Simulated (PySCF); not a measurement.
Electronic structure of Am(3+) (americium, charge +3) at the r2SCAN level

Configuration: [Rn] 5f6, high-spin 7F determinant. Computed with PySCF 2.14 in cc-pVDZ-X2C (9s8p6d4f1g, 100 functions), with scalar relativity by spin-free X2C-1e.

- Total energy: -30391.69 hartree
- One-electron energy: -41116.66 hartree
- Hartree (Coulomb) energy: 11240.61 hartree
- Exchange-correlation energy: -515.64 hartree
- ⟨S²⟩: 12.0041
- ⟨L²⟩: 12.018
- Sum of ⟨r⟩: 47.49 bohr
- Sum of ⟨r²⟩: 50.54 bohr²
- Traceless quadrupole moment −½Σ⟨3z² − r²⟩ along its main axis: -0.456 e·bohr²
- Langevin diamagnetic susceptibility: -40.0 ×10⁻⁶ cm³/mol
- Time after the integrals: roughly 12 core-seconds

| shell | electrons | mean orbital energy (eV) | spread (eV) | rms radius, mean of both spins (bohr) |
| --- | --- | --- | --- | --- |
| 1s α | 1 | -124891.4 | 0 | 0.0145 |
| 1s β | 1 | -124891.4 | 0 | 0.0145 |
| 2s α | 1 | -23689.5 | 0 | 0.0589 |
| 2s β | 1 | -23689.5 | 0 | 0.0589 |
| 2p α | 3 | -19655.3 | 0.114 | 0.0560 |
| 2p β | 3 | -19655.3 | 0.119 | 0.0560 |
| 3s α | 1 | -6081.2 | 0 | 0.150 |
| 3s β | 1 | -6080.3 | 0 | 0.150 |
| 3p α | 3 | -4960.0 | 0.371 | 0.156 |
| 3p β | 3 | -4959.1 | 0.561 | 0.156 |
| 3d α | 5 | -3951.8 | 0.357 | 0.144 |
| 3d β | 5 | -3951.0 | 0.453 | 0.144 |
| 4s α | 1 | -1607.5 | 0 | 0.323 |
| 4s β | 1 | -1607.0 | 0 | 0.323 |
| 4p α | 3 | -1237.6 | 0.828 | 0.348 |
| 4p β | 3 | -1237.2 | 0.880 | 0.348 |
| 4d α | 5 | -856.52 | 0.783 | 0.365 |
| 4d β | 5 | -856.12 | 0.825 | 0.365 |
| 4f α | 7 | -471.17 | 0.968 | 0.361 |
| 4f β | 7 | -470.35 | 1.041 | 0.361 |
| 5s α | 1 | -384.38 | 0 | 0.665 |
| 5s β | 1 | -381.58 | 0 | 0.665 |
| 5p α | 3 | -268.17 | 1.029 | 0.747 |
| 5p β | 3 | -264.34 | 1.832 | 0.747 |
| 5d α | 5 | -142.61 | 0.995 | 0.879 |
| 5d β | 5 | -137.83 | 1.660 | 0.879 |
| 6s α | 1 | -79.721 | 0 | 1.46 |
| 6s β | 1 | -75.786 | 0 | 1.46 |
| 6p α | 3 | -50.651 | 0.508 | 1.78 |
| 6p β | 3 | -47.905 | 1.285 | 1.78 |
| 5f α | 6 | -31.008 | 1.879 | 1.35 |

Spin-orbit coupling, absent here, splits the open shell strongly.

Densities and radii are taken from the X2C orbitals without a picture-change correction, which distorts them close to the nucleus.
